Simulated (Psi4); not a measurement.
NO, charge +1, singlet, geometry from GFN2-xTB (a state made from the parent by changing its charge).

Here is a job for Psi4.
```
memory 2 GB

molecule mol {
1 1
N    -0.000000   -0.000000   -0.561062
O     0.000000    0.000000    0.490929
}

set {
  basis def2-tzvpp
  reference rhf
  freeze_core true
}

energy('fno-ccsd(t)')
print_variables()
```

Question: What MP2 correlation energy does FNO-CCSD(T)/def2-TZVPP (Psi4 1.11) give?

Answer: -0.3992 Eh

Question: What is the computed number of basis functions (FNO-CCSD(T)/def2-TZVPP)?

Answer: 62

Question: What is the computed nuclear repulsion energy (FNO-CCSD(T)/def2-TZVPP)?

Answer: 28.1694 Eh

Question: Estimate the total energy that FNO-CCSD(T)/def2-TZVPP returns for this input.

Answer: -129.3869 Eh

Question: What is the computed coupled-cluster correlation energy (without the perturbative part) (FNO-CCSD(T)/def2-TZVPP)?

Answer: -0.3942 Eh
